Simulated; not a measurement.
The aim was a calculation of H₃ClSi, charge +1, doublet, at a GFN2-xTB geometry (a state made from the parent by changing its charge; the spin is typed, not shown lowest) with PBE/STO-3G.

Here is a job for the program.
Input:
```yaml
crystal:
  periodic: [false, false, false]
  atoms:
    - {symbol: Si, position_ang: [-0.93496695, 0.03320491, -0.07857988]}
    - {symbol: Cl, position_ang: [1.03508754, 0.00290674, 0.07645543]}
    - {symbol: H, position_ang: [-1.40614711, -1.17128360, -0.87113424]}
    - {symbol: H, position_ang: [-1.54526200, 1.29628508, -0.45969917]}
    - {symbol: H, position_ang: [-1.55554165, -0.63928486, 1.13120947]}
basis:
  gaussian:
    orbitals: STO-3G
hamiltonian:
  xc: pe
total_charge: 1
magnetization: {spin_polarized: true, initial_magnetization: 1}
```

Output, abridged:

```
Error: YAML parse error: error: line 13 column 7: hamiltonian.xc: unknown variant `pe`, expected one of `lda`, `lda-pw`, `pw92`, `pbe`, `pbesol`, `rpbe`, `revpbe`, `blyp`, `pbe0`, `revpbe0`, `b3lyp`, `b3lyp5`, `hse06`, `wpbeh`, `hiss`, `lc_wpbe`, `cam_b3lyp`, `hf`, `r2scan`, `r2scanh`, `r2scan0`, `r2scan50`
  --> <input>:13:7
   |
11 |     orbitals: STO-3G
12 | hamiltonian:
13 |   xc: pe
   |       ^ hamiltonian.xc: unknown variant `pe`, expected one of `lda`, `lda-pw`, `pw92`, `pbe`, `pbesol`, `rpbe`, `revpbe`, `blyp`, `pbe0`, `revpbe0`, `b3lyp`, `b3lyp5`, `hse06`, `wpbeh`, `hiss`, `lc_wpbe`, `cam_b3lyp`, `hf`, `r2scan`, `r2scanh`, `r2scan0`, `r2scan50`
14 | total_charge: 1
15 | magnetization: {spin_polarized: true, initial_magnetization: 1}
   |
```

Task: Find the mistake and give the fix.

Result: The functional is misspelt as pe. The program stops before any SCF cycle: `Error: YAML parse error: error: line 13 column 7: hamiltonian.xc: unknown variant 'pe', expected one of 'lda', 'lda-pw', 'pw92', 'pbe', 'pbesol', 'rpbe', 'revpbe', 'blyp', 'pbe0', 'revpbe0', 'b3lyp', 'b3lyp5', 'hse06', 'wpbeh', 'hiss', 'lc_wpbe', 'cam_b3lyp', `. Mend: type pbe.
Input:
```diff
 hamiltonian:
-  xc: pe
+  xc: pbe
 total_charge: 1
```
The mended run converges to -742.41945 Eh.
